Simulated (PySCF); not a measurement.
# Computed vibrations of [La(C6H6)(BH4)2]+

[La(C6H6)(BH4)2]+ (singlet). PySCF 2.14.0, RKS B3LYP, La lcecp-1-SVP with ECP46, C def2-SVP, H def2-SVP, B def2-SVP; non-relativistic Hamiltonian with scalar-relativistic core potentials where named; density fitting; no spin-orbit coupling. Central differences of gradients.

```xyz
23

La    0.0000    0.0000   -0.7338
C     1.2196    0.7028    2.1125
C     0.0000    1.4052    2.1084
C    -1.2196    0.7028    2.1125
C    -1.2196   -0.7028    2.1125
C     0.0000   -1.4052    2.1084
C     1.2196   -0.7028    2.1125
H     2.1664    1.2485    2.1362
H     0.0000    2.4986    2.1376
H    -2.1664    1.2485    2.1362
H    -2.1664   -1.2485    2.1362
H     0.0000   -2.4986    2.1376
H     2.1664   -1.2485    2.1362
B     2.1685    0.0000   -2.1043
H     3.1563    0.0000   -2.7839
H     2.3877    0.0000   -0.8697
H     1.4104   -0.9914   -2.3061
H     1.4104    0.9914   -2.3061
B    -2.1685    0.0000   -2.1043
H    -3.1563    0.0000   -2.7839
H    -2.3877    0.0000   -0.8697
H    -1.4104    0.9914   -2.3061
H    -1.4104   -0.9914   -2.3061
```

Run from Python with OMP_NUM_THREADS=4. Where DIIS fails, smearing, a level shift and second-order steps follow.
It took 10 min on 4 threads of Arm Neoverse V2, on a shared host.

Question: What are the harmonic wavenumbers and infrared intensities?

Answer: Modes are labelled in C2v; negative numbers are unstable modes, those under 60 cm⁻¹ near the noise; a finer grid moves soft modes by up to 10 cm⁻¹.
```tsv
cm⁻¹	km/mol	symmetry
-104	–	a2
-49	–	b2
13	0.0	a2
66	1.7	b1
94	2.4	b2
105	2.1	a1
121	0.8	b1
131	0.1	b2
149	19.8	a1
410	0.0	a1
414	0.0	a2
481	100.8	b1
498	45.6	a1
546	9.5	b1
595	7.9	a1
596	0.0	a2
599	0.1	b2
614	0.0	a2
614	0.0	a1
706	0.0	b2
751	123.9	a1
916	0.0	b1
920	0.5	b2
1002	7.2	a1
1016	0.0	b2
1034	0.0	a1
1035	0.0	a2
1048	2.9	b2
1052	1.6	b1
1054	0.1	b2
1093	9.4	b1
1094	0.0	a2
1096	7.6	a1
1116	39.8	b2
1175	0.8	b1
1189	0.0	a2
1191	0.0	a1
1208	365.3	b1
1225	166.7	a1
1244	42.4	b1
1247	0.0	a2
1250	7.6	b2
1252	8.0	a1
1356	0.1	b1
1368	0.0	a2
1498	21.4	b2
1499	24.4	b1
1621	0.0	a2
1624	0.1	a1
2170	0.0	a2
2178	202.8	b2
2199	300.7	b1
2205	5.2	a1
2256	58.0	b1
2268	283.2	a1
2664	80.7	b1
2665	40.0	a1
3189	0.5	b2
3193	0.0	a1
3199	0.0	a2
3204	9.7	b2
3208	12.5	b1
3212	1.2	a1
```

Question: Is this a minimum?

Answer: No: 2 unstable; the lowest moves the atoms so:
```
La   0.00  0.00  0.00
C    0.00  0.00  0.00
C    0.00  0.00  0.00
C    0.00  0.00  0.00
C    0.00  0.00  0.00
C    0.00  0.00  0.00
C    0.00  0.00  0.00
H    0.00  0.00  0.00
H    0.00  0.00  0.00
H    0.00  0.00  0.00
H    0.00  0.00  0.00
H    0.00  0.00  0.00
H    0.00  0.00  0.00
B    0.00  0.02  0.00
H    0.00  0.06  0.00
H    0.00 -0.38  0.00
H   -0.17  0.22 -0.31
H    0.17  0.22  0.31
B    0.00 -0.02  0.00
H    0.00 -0.06  0.00
H    0.00  0.38  0.00
H    0.17 -0.22 -0.31
H   -0.17 -0.22  0.31
```
